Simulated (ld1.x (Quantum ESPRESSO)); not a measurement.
**What the settings do to the TM semilocal potential of plutonium**

Base potential:

- Element: Pu (Z = 94)
- Generator: ld1.x (Quantum ESPRESSO) 7.5
- Type: norm-conserving Troullier–Martins (semilocal form)
- Functional: PBEsol
- Relativity: scalar-relativistic
- Frozen core: [Xe] 4f14 5d10 6s2
- Valence charge: 14
- Reference configuration: 5f6 6p6 6d0 7s2 7p0
- Partial waves: 6p (bound): rc 2.70 bohr; 6d (bound, empty): rc 2.75 bohr; 5f (bound): rc 1.55 bohr; 7s (bound): rc 2.75 bohr
- Local potential: the s channel
- Core correction: Bessel-smoothed model core inside 0.85 bohr

Cutoffs, loose and tight: the cutoffs (Ry, on a coarse ladder) from which the occupation-weighted sum of valence levels, in a spherical-Bessel basis at the reference potential, stays within 10 and 1 mRy of its value at 400 Ry. They do not see the model core or the augmentation charge, which bear on the density cutoff. Test errors are all-electron minus pseudo excitation energies from the reference, over the configurations 5f6 6p6 6d0 7s1 7p0; 5f6 6p6 6d0 7s0 7p0; 5f5 6p6 6d0 7s0 7p0; 5f4 6p6 6d0 7s0 7p0; 5f6 6p6 6d0 7s0 7p1; 5f6 6p6 6d0 7s0 7p2; 5f6 6p6 6d0 7s1 7p1. A dash means not determined; rows that change the core or the reference have their own tests. The largest error is taken over the tests solved by every variant that gives reliable tests at all: 5f4 6p6 6d0 7s0 7p0; 5f5 6p6 6d0 7s0 7p0; 5f6 6p6 6d0 7s0 7p0; 5f6 6p6 6d0 7s1 7p0.

A semilocal file is local in each channel, so a ghost entry of none says nothing of the separable form that plane-wave codes build from it.

```csv
change,outcome,"cutoff, loose","cutoff, tight",bound ghosts,largest test error (meV)
base,generated,110 Ry,140 Ry,none,+299
"all radii but the core radius scaled by about 0.78 (s 2.14, p 2.10, d 2.14, f 1.20 bohr)",failed: run_pseudo: Errors in PS-KS equation,–,–,–,–
"all radii but the core radius scaled by about 0.84 (s 2.30, p 2.26, d 2.30, f 1.30 bohr)",generated,140 Ry,160 Ry,none,"no test is counted, since the test run did not reproduce the reference configuration"
"all radii but the core radius scaled by about 0.93 (s 2.54, p 2.50, d 2.54, f 1.44 bohr)",generated,120 Ry,140 Ry,none,+44
"all radii but the core radius scaled by about 1.07 (s 2.94, p 2.90, d 2.94, f 1.66 bohr)",generated,100 Ry,120 Ry,none,+486
"all radii but the core radius scaled by about 1.22 (s 3.36, p 3.30, d 3.36, f 1.90 bohr)",generated,90 Ry,100 Ry,none,+655
"all radii but the core radius scaled by about 1.32 (s 3.64, p 3.56, d 3.64, f 2.04 bohr)",generated,80 Ry,100 Ry,none,+668
"all radii but the core radius scaled by about 1.38 (s 3.80, p 3.74, d 3.80, f 2.14 bohr)",generated,80 Ry,90 Ry,none,+654
```

**Question.** What comes out with this change to the base: all radii but the core radius scaled by about 1.16 (s 3.20, p 3.14, d 3.20, f 1.80 bohr)?

**Answer.** outcome: generated; cutoff, loose: 100 Ry; cutoff, tight: 110 Ry; bound ghosts: none; largest test error (meV): +618.

Reading the sweep of the scale of all radii but the core radius (base = 1) (base included, trends over the rows without a ghost): The loose cutoff falls from 140 Ry at 0.84 to 80 Ry at 1.38. A larger radius leaves more room for a smooth pseudo-wave, so fewer plane waves are needed; a smaller one forces it to follow the all-electron wave where it bends sharply. The generation fails at 0.78.

Timing: 9 timed runs behind this (1 unconverged or failed) lasted 1.6 to 4.1 s of wall time each (median 3.4 s), on one thread (processor not recorded).
